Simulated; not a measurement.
All-electron atom: Ra49+ in [Kr] 4d3. Method: Dirac Kohn-Sham, exchange-only PBE, spin-unpolarised, spherical densities, finite nucleus; open shells fill j = l - 1/2 first; Fermi nuclear charge, rms radius 5.7211 fm; computed with a radial shooting solver on a logarithmic mesh with Libxc functionals. Some entries of the table are withheld. Estimate them.

orbital,occ.,eigenvalue (eV),<r^2> (bohr^2),<1/r> (bohr^-1)
1s1/2,2,-106386.9,0.0002965,113.4
2s1/2,2,(1),(2),28.43
2p1/2,2,-20868.25,0.003052,(3)
2p3/2,4,-17790.69,0.004218,(4)
3s1/2,2,-7134.858,0.02780,10.52
3p1/2,2,-6825.591,0.02502,(5)
3p3/2,4,-6105.686,0.03079,(6)
3d3/2,4,-5614.568,0.02311,8.543
3d5/2,6,-5464.033,0.02464,8.172
4s1/2,2,-3283.051,0.1118,(7)
4p1/2,2,-3145.805,(8),4.890
4p3/2,4,-2912.678,(9),4.284
4d3/2,3,-2699.024,0.1189,4.164
4d5/2,0,-2650.487,0.1238,4.036

Answer. 
(1) 2s1/2 eigenvalue (eV): -21560.06
(2) 2s1/2 <r^2> (bohr^2): 0.004393
(3) 2p1/2 <1/r> (bohr^-1): 28.40
(4) 2p3/2 <1/r> (bohr^-1): 21.66
(5) 3p1/2 <1/r> (bohr^-1): 10.43
(6) 3p3/2 <1/r> (bohr^-1): 8.662
(7) 4s1/2 <1/r> (bohr^-1): 4.967
(8) 4p1/2 <r^2> (bohr^2): 0.1094
(9) 4p3/2 <r^2> (bohr^2): 0.1273

Timing: the run behind this took 0.08 s on one thread (processor not recorded).
